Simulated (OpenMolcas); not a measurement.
**Pa3+: moving or changing the point charges**

Pa3+ among 6 point charges of -2 e arranged as a trigonal antiprism (D3d), 2.53 Å from the ion, with a polar angle of 56.4° against the regular 54.74°.
```
   0.0000    2.1067    1.4009  -2.00
  -1.8245   -1.0534    1.4009  -2.00
   1.8245   -1.0534    1.4009  -2.00
   0.0000   -2.1067   -1.4009  -2.00
   1.8245    1.0534   -1.4009  -2.00
  -1.8245    1.0534   -1.4009  -2.00
```

- Program: OpenMolcas 26.06
- Method: CASSCF
- Basis: ANO-RCC-VDZP [8s7p5d3f1g]
- Scalar Hamiltonian: DKH2, point nucleus
- Active space: 2 electrons in 7 orbitals (5f)
- State averaging: 2S+1 = 3 even, 21 roots; 2S+1 = 1 even, 28 roots kept (CI in the orbitals of an earlier block)
- Spin-orbit coupling: RASSI with atomic mean-field integrals over the reference wave functions

Runs around this geometry, states (labels of D3, the rotations of D3d). Energies in cm-1 above the lowest state or level, χT in cm3 K/mol.

| R (Å) | q (e) | Ground state | First state of that spin | First gap with spin-orbit (degeneracies) | Width of lowest J | χT at 300 K |
| --- | --- | --- | --- | --- | --- | --- |
| 2.53 | -1 | 3A2 | 3E 39.2 | 303.8 (1, 2) | 1266 | 1.353 |
| 2.53 | -2 | 3A2 | 3E 4.3 | 543.7 (1, 2) | 2419 | 0.967 |
| 2.69 | -2 | 3A2 | 3E 37.0 | 406.0 (1, 2) | 1862 | 1.172 |
| 2.9 | -2 | 3A2 | 3E 52.5 | 275.8 (1, 2) | 1336 | 1.368 |

Taking the width of the lowest J multiplet as R^-n, n = -ln(1336 / 2419) / ln(2.9 / 2.53) = 4.3 between the shortest and longest distance.

Scaling the charges by -1 / -2 = 0.50 scales the width of the lowest J multiplet by 1266 / 2419 = 0.52; with fixed orbitals a first-order splitting would follow the charge.

Point charges carry no covalency, so the field is a model and not that of real ligands. No measured value stands beside these numbers.

Cost: 4 timed runs behind this took 8.5 to 17 s of wall time each, on one thread of Arm Neoverse V2 or Intel Xeon Platinum 8488C (Sapphire Rapids), where recorded. Launch command: `OMP_NUM_THREADS=1 MOLCAS_MEM=2252 MOLCAS_PROJECT=a pymolcas a.inp > a.log`. Some hosts were shared, so the times are rough.
